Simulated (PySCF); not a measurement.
Ga(H)(OH)2(SH2) (GaH₅O₂S), SMILES S.[OH][GaH][OH] (of its parts, which are bonded in the computed structure), neutral, multiplicity 1. Atoms are numbered in the order given.

```xyz
9

Ga     0.7041     0.1965    -0.2252
H      1.8526    -0.7985    -0.5576
O      0.6056     1.2656     1.2305
H      1.2988     1.1189     1.8858
O     -0.4118     0.8168    -1.5157
H     -0.7269     1.7081    -1.3145
S     -1.3928    -1.4723     0.5195
H     -1.6623    -0.5164     1.4398
H     -1.8543    -0.7059    -0.5028
```

Geometry optimised at B3LYP-D3(BJ)/def2-SVP. The structure was generated by enumeration; whether it is a known compound was not checked. One conformer was computed; it need not be the lowest.

Method: CAM-B3LYP/def2-TZVP (PySCF).

Gas-phase values at a fixed geometry.

Computed frontier levels, gap, dipole moment and polarisability:
```
Property                                                                                                        Value
---------------------------------------------------------------------------------------------  ----------------------
highest occupied level                                                                                       -9.33 eV
lowest empty level                                                                                            1.05 eV
orbital gap                                                                                                  10.38 eV
dipole moment                                                                                                  1.82 D
quadrupole, principal values (traceless, Buckingham form, about the centre of nuclear charge)  -4.72, -0.68, 5.40 D·Å
mean static polarisability                                                                       55.7 bohr³ (8.25 Å³)
polarisability, principal values                                                               52.2, 53.1, 61.7 bohr³
```
